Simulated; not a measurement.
Geometry optimisation, DFT PBEsol, scalar-relativistic, plane waves, PAW.

Input:

```yaml
crystal:
  lattice:
    - [10.16, 0.0, 0.0]
    - [0.0, 7.184205, 0.0]
    - [0.0, 0.0, 19.388154]
  atoms:
    - { symbol: Th, position: [0.25, 0.25, 0.0515779] }
    - { symbol: Th, position: [0.75, 0.25, 0.0515779] }
    - { symbol: Th, position: [0.25, 0.75, 0.0515779] }
    - { symbol: Th, position: [0.75, 0.75, 0.0515779] }
    - { symbol: Th, position: [0.0, 0.0, 0.1442144] }
    - { symbol: Th, position: [0.5, 0.0, 0.1442144] }
    - { symbol: Th, position: [0.0, 0.5, 0.1442144] }
    - { symbol: Th, position: [0.5, 0.5, 0.1442144] }
    - { symbol: Th, position: [0.25, 0.25, 0.2368509] }
    - { symbol: Th, position: [0.75, 0.25, 0.2368509] }
    - { symbol: Th, position: [0.25, 0.75, 0.2368509] }
    - { symbol: Th, position: [0.75, 0.75, 0.2368509] }
    - { symbol: Th, position: [0.0, 0.0, 0.3294875] }
    - { symbol: Th, position: [0.5, 0.0, 0.3294875] }
    - { symbol: Th, position: [0.0, 0.5, 0.3294875] }
    - { symbol: Th, position: [0.5, 0.5, 0.3294875] }
    - { symbol: Cl, position: [0.0015855, 0.0031022, 0.5595248] }
    - { symbol: H, position: [-0.1100108, -0.0516024, 0.5827349] }
basis:
  ecutwfc: 420.0
kpoints:
  mp_grid: { grid: [2, 3, 1] }
hamiltonian:
  xc: pbesol
scf:
  occupations: { method: gaussian, width: 0.1 }
  lower_state_search: "off"
relax:
  f_tol: 0.03
  max_steps: 60
  adjacent_minimum: "off"
  constraints: [{ sites: [0, 1, 2, 3] }]
```

Launched with:

```bash
$ dft run input.yaml --threads 4 --pin off --max-ram 10240MiB --backend cpu --events-out ev --progress --plain --runs-dir out
```

Task: Where does it end, and by what steps?

Result: The run converged. The force dipped under the threshold on the way, but the program's further checks kept it going. Limits of this set-up: coarse k mesh, slab without dipole correction, no dispersion correction for a molecule that may bind weakly, a typed lattice constant that wasn't relaxed here. After 44 steps the energy has fallen by 3.899 eV; H18 moved furthest, 5.30 Å. Parted: Cl17–H18 (1.28 → 2.71 Å). Joined: Th12–H18 (7.00 → 2.26 Å), Th13–Cl17 (4.46 → 2.83 Å), Th13–H18 (5.05 → 2.27 Å), Th15–Cl17 (5.71 → 2.83 Å), Th15–H18 (5.98 → 2.26 Å).

| step | energy less start (eV) | largest force component (eV/Å) | accepted |
| --- | --- | --- | --- |
| 0 | 0.0000 | 0.875 | yes |
| 2 | -0.8771 | 0.174 | yes |
| 4 | -0.9779 | 0.043 | yes |
| 6 | -1.0067 | 0.053 | yes |
| 8 | -1.0413 | 0.068 | yes |
| 10 | -1.0846 | 0.097 | yes |
| 12 | -1.1302 | 0.090 | yes |
| 14 | -1.1552 | 0.159 | yes |
| 16 | -1.1849 | 0.149 | yes |
| 18 | -1.2365 | 0.139 | yes |
| 20 | -1.3147 | 0.167 | yes |
| 22 | -1.4356 | 0.455 | yes |
| 24 | -1.7455 | 1.235 | yes |
| 26 | -2.5900 | 1.596 | yes |
| 28 | -3.2863 | 0.810 | yes |
| 30 | -3.5438 | 0.222 | yes |
| 32 | -3.5906 | 0.039 | yes |
| 34 | -3.6018 | 0.125 | yes |
| 36 | -3.6421 | 0.132 | yes |
| 38 | -3.7557 | 0.315 | yes |
| 40 | -3.8810 | 0.138 | yes |
| 42 | -3.8980 | 0.024 | yes |
| 44 | -3.8987 | 0.022 | yes |

```xyz
18
Lattice="10.1600 0.0000 0.0000 0.0000 7.1842 0.0000 0.0000 0.0000 19.3882" Properties=species:S:1:pos:R:3
Th 2.540 1.796 1.000
Th 7.620 1.796 1.000
Th 2.540 5.388 1.000
Th 7.620 5.388 1.000
Th -0.044 -0.016 2.561
Th 5.085 0.011 2.498
Th -0.044 3.613 2.561
Th 5.086 3.584 2.498
Th 2.533 1.801 4.300
Th 7.597 1.802 4.387
Th 2.587 5.393 4.286
Th 7.497 5.394 4.431
Th 0.176 -0.035 6.018
Th 4.958 0.065 5.881
Th 0.177 3.640 6.022
Th 4.957 3.537 5.883
Cl 0.574 -1.788 8.200
H -1.243 -1.791 6.193
```

Whether the end is a true minimum wasn't checked by a vibrational analysis.

The run took 6.2 min on 4 threads of Intel(R) Xeon(R) 6975P-C (Granite Rapids), on a shared host, peak memory 3.2 GiB.
